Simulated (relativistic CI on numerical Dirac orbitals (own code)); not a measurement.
# Forbidden transitions in Rn⁵⁴⁺

Calculated at this level of theory: Dirac-Coulomb-Breit CI, separate exchange-only KLI orbitals for each configuration, QED by a radiative potential, unscaled Slater integrals (own radial code, finite nucleus).

Configurations in the expansion (outside the closed core [Ar] 3d10): 4s²4p², 4s4p³, 4s²4p4d, 4p⁴, 4s²4d², 4s²4p4f, 4s4p²4d, 4s²4f², 4s4p²4f, 4p²4d², 4s²4d4f, 4p³4d, 4s4p4d², 4p²4f², 4p³4f, 4s4p4d4f, 4s4p4f², 4p²4d4f, 4s²4d5s, 4s²4p5s, 4s²4f5s, 4p³5s, 4s²4p5p, 4s4p4d5s, 4s²4p5d, 4s4p²5s, 4s4p4f5s, 4p²4d5s, 4s²4p5f, 4s4p²5p, 4s²4p5g, 4p²4f5s, 4s4p²5d, 4s²5s², 4s4p²5f, 4s²4p6s. Levels of other configurations are missing.

| λ vac (Å) | Lower | Upper | Type | A (s⁻¹) | E lower (10³ cm⁻¹) | E upper (10³ cm⁻¹) |
| --- | --- | --- | --- | --- | --- | --- |
| 53.609 | 4s²4p² ³P1 [2] | 4s²4p² ¹S0 [9] | M1 | 1.04e+08 | 1694.5 | 3559.8 |
| 54.893 | 4s²4p² ¹D2 [3] | 4s²4p² ¹S0 [9] | E2 | 1.18e+07 | 1738.1 | 3559.8 |
| 56.454 | 4s²4p² ³P1 [2] | 4s²4p² ³P2 [7] | M1 | 4.62e+07 | 1694.5 | 3465.8 |
| 57.534 | 4s²4p² ³P0 [1] | 4s²4p² ¹D2 [3] | E2 | 3.69e+06 | 0.0 | 1738.1 |
| 57.879 | 4s²4p² ¹D2 [3] | 4s²4p² ³P2 [7] | E2 | 6.64e+06 | 1738.1 | 3465.8 |
| 57.879 | 4s²4p² ¹D2 [3] | 4s²4p² ³P2 [7] | M1 | 4.52e+07 | 1738.1 | 3465.8 |
| 59.015 | 4s²4p² ³P0 [1] | 4s²4p² ³P1 [2] | M1 | 5.73e+07 | 0.0 | 1694.5 |
| 60.422 | 4s²4p4d ³P°2 [10] | 4s²4p4d ³F°4 [26] | E2 | 2.25e+06 | 3740.0 | 5395.0 |
| 60.734 | 4s²4p4d ³F°3 [11] | 4s²4p4d ³F°4 [26] | M1 | 4.42e+07 | 3748.5 | 5395.0 |

Terms are leading LS components. Brackets give the number of a level in order of energy, since labels repeat. The list gives strong lines, with weight on those to low levels, among the lowest 400 of 1751 levels, so that lines to higher ones, which can be the strongest, are missing. Levels whose partners in the same complex of configurations lie outside the list can be far off, and so can their lines. Rates are taken at the computed energies, electric ones in the length gauge.

At this charge energies of transitions that change n are usually good to better than 1 %, and those within a shell (Δn = 0) to a few per cent.

LS names give the leading component of a level, which can be under half, so a name can repeat, a term be missing and a line seem to break the LS rules.

Cost: the calculation behind this took 2.6 s of wall time on one thread (processor not recorded).
